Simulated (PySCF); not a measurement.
# Spin-Hamiltonian simulation

Molecule: `O(B(OCF)F)CC(F)(F)F`, C$_{3}$H$_{4}$BF$_{5}$O$_{2}$.

Geometry:
| atom | x (Å) | y (Å) | z (Å) |
| --- | --- | --- | --- |
| F1 | -2.993 | 0.601 | -1.242 |
| C2 | -2.567 | 0.746 | 0.039 |
| O3 | -2.082 | -0.460 | 0.513 |
| B4 | -0.845 | -0.889 | 0.168 |
| F5 | -0.464 | -2.090 | 0.576 |
| O6 | -0.020 | -0.110 | -0.574 |
| C7 | 1.301 | -0.472 | -0.839 |
| C8 | 2.235 | 0.290 | 0.078 |
| F9 | 1.980 | 0.014 | 1.359 |
| F10 | 2.116 | 1.606 | -0.081 |
| F11 | 3.499 | -0.050 | -0.179 |
| H12 | -1.785 | 1.524 | 0.056 |
| H13 | -3.426 | 1.028 | 0.668 |
| H14 | 1.552 | -0.209 | -1.877 |
| H15 | 1.483 | -1.547 | -0.686 |

- HF/pcSseg-2 with gauge-including orbitals
- geometry: PBE0-D3(BJ)/def2-SVP
- B3LYP/pcJ-1 coupling constants (spin–dipole term only in couplings to heteroatoms)
- run in PySCF 2.14
- rapidly exchanging positions averaged, relativity neglected, a single conformation, gas phase

δ = σ(ref) − σ, references computed at the same level: TMS for ¹H (31.68 ppm).

Shifts (ppm): F1 -128.8, F5 -103.5, F9/F10/F11 -61.5, H12/H13 5.08, H14/H15 3.95.
Couplings (Hz): F1–F5: -7.4; F1–H12, F1–H13: 57.6; F1–H14, F1–H15: -0.1; F5–F9, F5–F10, F5–F11: 2.1; F5–H12, F5–H13: 0.1; F5–H14, F5–H15: -0.9; F9–F10, F9–F11, F10–F11: 62.9; F9–H14, F9–H15, F10–H14, F10–H15, F11–H14, F11–H15: 8.3; H12–H13: -2.3; H14–H15: -13.5.

The 9-spin Hamiltonian (Zeeman plus full scalar coupling among like nuclei) was diagonalised exactly; lines are Lorentzian, 1.0 Hz wide, and the maxima above 3 % are listed with the tallest set to 100.

Problem. Give the ¹H peak list of this spin system at 80 MHz.

Solution. 
δ in ppm (height): 5.440 (100), 4.720 (100), 4.110 (16), 4.101 (16), 4.006 (48), 3.997 (48), 3.903 (48), 3.894 (48), 3.799 (16), 3.790 (16)

Problem. And at 500 MHz?

Solution. 
δ in ppm (height): 5.138 (100), 5.022 (100), 3.976 (16), 3.974 (16), 3.959 (48), 3.958 (48), 3.942 (48), 3.941 (48), 3.926 (16), 3.924 (16)

Wall-clock times with 15 atoms in the input: HF/pcSseg-2 NMR shielding, 74 s; B3LYP/pcJ-1 indirect spin-spin coupling, 2.1 min. They ran on 2 threads of Intel Xeon Platinum 8259CL. This isn't a like-for-like benchmark. The hosts were shared with other jobs.
